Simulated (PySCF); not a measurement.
ClZn (SMILES [Cl][Zn]), doublet, at a GFN2-xTB geometry (such geometries of metal compounds can be far from the true shape) (the spin is typed, not shown lowest).

The PySCF input:
```python
from pyscf import gto, scf, dft

mol = gto.M(
    atom='''
Zn   -0.00000000   -0.00000000   -0.79897282
Cl    0.00000000    0.00000000    1.40995204
''',
    basis='def2-svp',
    spin=1,
    verbose=4,
)

mf = dft.UKS(mol)
mf.xc = 'b3lyp'
mf.kernel()
mf.analyze()
```

**Question.** What does this run give for the HOMO energy, number of basis functions, nuclear repulsion energy, total energy, <S^2>?

**Answer.** 
```yaml
HOMO energy: -6.07 eV
number_of_basis_functions: 49
nuclear_repulsion_energy: 122.1773 Eh
total_energy: -2239.2654 Eh
"<S^2>": 0.752
```

These values belong to the state on which the SCF converged, which isn't shown to be the lowest.
